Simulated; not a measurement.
The numbers below are computed, except where a source is named.
Nb XIII, 29 electrons, occupied as [Ar] 3d10 4s1 (the NIST ground configuration).

Level of theory: Dirac Kohn-Sham, BLYP, spin-unpolarised, spherical densities, point nucleus (a radial shooting solver on a logarithmic mesh with Libxc functionals).

Energy parts (hartree):
part                       energy
total                 -3773.62769
kinetic                3907.79328
electron-nucleus      -8847.36434
Hartree                1277.95823
exchange-correlation   -112.01486

Orbitals (lengths in bohr, moments of r in powers of bohr; <r^-3> diverges for s and p1/2):
| orbital | occ. | eigenvalue (hartree) | <r^2> | <r^4> | <r> | <r^-3> | small-component weight |
|---|---|---|---|---|---|---|---|
| 1s1/2 | 2 | -700.2055 | 0.001757 | 7.982e-06 | 0.03609 | - | 2.23e-02 |
| 2s1/2 | 2 | -105.5861 | 0.02934 | 0.001486 | 0.1576 | - | 4.56e-03 |
| 2p1/2 | 2 | -97.68215 | 0.02219 | 0.0009902 | 0.1345 | - | 4.57e-03 |
| 2p3/2 | 4 | -94.15277 | 0.02356 | 0.001103 | 0.1389 | 2216 | 4.42e-03 |
| 3s1/2 | 2 | -24.73957 | 0.2214 | 0.07551 | 0.4397 | - | 1.22e-03 |
| 3p1/2 | 2 | -21.75494 | 0.2192 | 0.07783 | 0.4341 | - | 1.17e-03 |
| 3p3/2 | 4 | -21.17196 | 0.2292 | 0.08484 | 0.4441 | 370.8 | 1.13e-03 |
| 3d3/2 | 4 | -15.90378 | 0.2127 | 0.08555 | 0.4215 | 54.04 | 1.02e-03 |
| 3d5/2 | 6 | -15.79336 | 0.2158 | 0.08787 | 0.4247 | 51.67 | 1.01e-03 |
| 4s1/2 | 1 | -9.52916 | 1.136 | 1.825 | 1.006 | - | 3.75e-04 |

The highest occupied level is 4s1/2 at -259.30 eV. The density falls to 0.001 e/bohr^3 at r = 1.92 bohr.

Time and hardware: the calculation behind this needed 0.11 s of wall time on one thread (processor not recorded).
